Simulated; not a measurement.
The numbers below are computed, except where a source is named.
Neutral francium, 87 electrons, occupied as [Rn] 7s1. Code: a radial shooting solver on a logarithmic mesh with Libxc functionals. Model: scalar-relativistic Kohn-Sham, PBE, spin-polarised, spherical densities, point nucleus; open shells are filled with parallel spins first (spin-orbit coupling, left out, can overturn this in heavy ions).

Unscreened Slater integrals over Kohn-Sham orbitals (eV). They are taken over the spin-up orbitals.

\begin{tabular}{lr}
integral & value \\ \hline
F0(7s,7s) & 4.5136 \\
F0(7s,6p) & 5.6379 \\
G1(7s,6p) & 0.53055 \\
F0(7s,6s) & 5.7584 \\
G0(7s,6s) & 0.18924 \\
F0(7s,5d) & 5.9278 \\
G2(7s,5d) & 0.16344 \\
F0(6p,6p) & 10.831 \\
F2(6p,6p) & 5.8532 \\
F0(6p,6s) & 12.024 \\
G1(6p,6s) & 7.3551 \\
F0(6p,5d) & 13.397 \\
F2(6p,5d) & 4.2204 \\
G1(6p,5d) & 1.3606 \\
G3(6p,5d) & 1.2361 \\
F0(6s,6s) & 13.888 \\
F0(6s,5d) & 16.445 \\
G2(6s,5d) & 3.0293 \\
F0(5d,5d) & 23.690 \\
F2(5d,5d) & 12.528 \\
F4(5d,5d) & 8.4725 \\
\end{tabular}

Run time: the calculation behind this needed 0.36 s of wall time on one thread (processor not recorded).
